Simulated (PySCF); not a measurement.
## Circular dichroism: `F[C@H]1[C@H](Br)[C@@H]1C(Cl)Cl`, C$_{4}$H$_{4}$BrCl$_{2}$F

Geometry:
| atom | x (Å) | y (Å) | z (Å) |
| --- | --- | --- | --- |
| F1 | 1.222 | -0.784 | -2.029 |
| C2 | 0.840 | -0.694 | -0.734 |
| C3 | 1.191 | 0.551 | 0.011 |
| Br4 | 1.725 | 0.400 | 1.842 |
| C5 | -0.240 | 0.293 | -0.390 |
| C6 | -1.286 | -0.062 | 0.623 |
| Cl7 | -2.536 | -1.085 | -0.132 |
| Cl8 | -2.034 | 1.425 | 1.264 |
| H9 | 0.878 | -1.662 | -0.249 |
| H10 | 1.736 | 1.334 | -0.496 |
| H11 | -0.613 | 0.899 | -1.208 |
| H12 | -0.882 | -0.616 | 1.474 |

Method used: TDDFT CAM-B3LYP/def2-SVPD circular dichroism and optical rotation, one conformer, gas phase in PySCF. Geometry: GFN2-xTB.

The molecule is flexible and this is one conformer; a measurement averages over conformers. The calculation is non-relativistic, which matters for the atoms heavier than Zn.

Q: What are the CIP labels of the stereocentres?

A: C2 R, C3 R, C5 S.

Q: Which excitations and rotatory strengths does the calculation give?

A: Rotatory strengths R in 10⁻⁴⁰ esu² cm², velocity form and length form (origin at the centre of mass); f in length form.
```
state  E (eV)  λ (nm)       f  R (velocity)  R (length)                                    main
    1    5.91     210  0.0006          +0.9        +1.4                          HOMO→LUMO 0.88
    2    6.22     199   0.003          +1.1        +1.2                        HOMO−1→LUMO 0.83
    3    7.00     177   0.015          +3.4        +3.7    HOMO−2→LUMO+1 0.57, HOMO−2→LUMO 0.10
    4    7.06     176  0.0005          +1.9        +1.4  HOMO−3→LUMO+1 0.47, HOMO−1→LUMO+1 0.13
    5    7.25     171   0.005          +9.2        +9.3  HOMO−4→LUMO+1 0.23, HOMO−1→LUMO+1 0.13
    6    7.46     166   0.018          -3.6        -4.0  HOMO−5→LUMO+1 0.19, HOMO−2→LUMO+2 0.15
    7    7.61     163   0.048         +15.5       +15.7      HOMO−6→LUMO 0.17, HOMO−2→LUMO 0.14
    8    7.63     163   0.018          +6.6        +5.8      HOMO→LUMO+1 0.26, HOMO→LUMO+4 0.14
```

Among the states computed, the strongest CD band (largest |R|) is state 7. The largest dissymmetry factor in size, g = 4R/(D+G), with D and G the electric and magnetic dipole strengths, is +0.03 for state 4 (velocity form, f = 0.0007), among bands with |R| over 0.5. The mirror image has the same energies and oscillator strengths and all R with the opposite sign.

Run time: the PySCF run behind this (12 atoms in its input) took 2.2 min (wall time) on one thread of Arm Neoverse V2, with a peak memory of 1.2 GiB. The host was shared with other jobs.
